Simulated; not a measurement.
Hf III, configuration [Xe] 4f14 5d1 6d1 (not the ground configuration). All-electron calculation, scalar-relativistic Kohn-Sham, r2SCAN, spin-polarised, spherical densities, finite nucleus; open shells are filled with parallel spins first (spin-orbit coupling, left out, can overturn this in heavy ions); meta-GGA in the generalised Kohn-Sham scheme; Fermi nuclear charge, rms radius 5.347 fm. Program: a radial shooting solver on a logarithmic mesh with Libxc functionals.

Local quantities along the radius. ELF = 1/(1 + alpha^2) is the electron localisation function; alpha = (tau - tau_W)/tau_unif compares the Pauli kinetic energy density with that of the uniform gas (summed over spins); -r V(r) is the screened charge that the Kohn-Sham potential of spin up presents (atomic units). tau is taken from the large components.

r (bohr),ELF,alpha,-r V(r)
0.002142,0.999,0.02934,71.12
0.00295,0.999,0.03520,70.77
0.004062,0.998,0.04550,70.29
0.005594,0.996,0.06481,69.64
0.007703,0.989,0.1045,68.77
0.01061,0.963,0.1960,67.62
0.01461,0.845,0.4279,66.13
0.02012,0.522,0.9577,64.07
0.02771,0.330,1.426,61.63
0.03816,0.503,0.9933,58.60
0.05255,0.730,0.6076,54.91
0.07236,0.647,0.7385,50.40
0.09965,0.351,1.361,45.11
0.1372,0.544,0.9156,39.49
0.189,0.724,0.6175,33.33
0.2603,0.338,1.400,26.76
0.3584,0.452,1.101,20.69
0.4936,0.713,0.6343,14.98
0.6797,0.484,1.032,10.24
0.9361,0.365,1.318,7.120
1.289,0.587,0.8381,5.201
1.775,0.467,1.067,3.950
2.445,0.077,3.473,3.108
3.367,0.007,11.52,2.857
4.636,0.073,3.574,2.654
6.385,0.085,3.289,2.636
8.793,0.014,8.294,2.390
12.11,0.000,65.86,2.122

On this mesh the ELF has minima near r = 0.028, 0.100, 0.31, 0.80, 3.4 bohr, which separate the shells, and maxima near 0.062 (0.74), 0.19 (0.72), 0.49 (0.71), 1.3 (0.59).

The calculation behind this needed 0.31 s on one thread of Arm Neoverse V2. The host was shared, so the time is rough.
